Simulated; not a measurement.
The structure below was handed to an optimiser as a first guess. [Al(Me)(OH)]+, multiplicity 1.

```xyz
7

Al     0.1028    -0.5445     0.3572
C     -0.1873     1.0536    -0.7486
H     -0.8772     1.6772    -0.2499
H     -0.5182     0.7518    -1.7519
H      0.7666     1.5617    -0.7842
O      0.2312    -1.8954     1.2755
H      0.4821    -2.6045     1.9021
```
Charge +1, spin multiplicity 1.

Question: What does the optimisation end at, by PBE/def2-TZVP, unrestricted as run?

Answer: After 5 energy evaluations the energy has fallen by 1.85 kcal/mol and the intended bonds are there, in a shape that is linear. The end point (Cs): not proven a minimum (small imaginary modes left: 23i cm⁻¹).

Final geometry:
```xyz
7

Al     0.0860    -0.5289     0.3715
C     -0.1614     1.0264    -0.7197
H     -0.9139     1.6761    -0.2496
H     -0.5061     0.7125    -1.7158
H      0.7953     1.5617    -0.8055
O      0.2024    -1.8605     1.2799
H      0.4976    -2.5874     1.8394
```

No other multiplicity that converged ends lower. At the end point <S²> = 0.00. Bonds are judged by distance (1.2 times the sum of covalent radii, 1.32 for bridging hydrogen, 1.5 where pieces are held stiffly; atoms across a flat four-ring of two O, N, S or halogen bridges, and doubly bridged s-block atoms, are not joined).
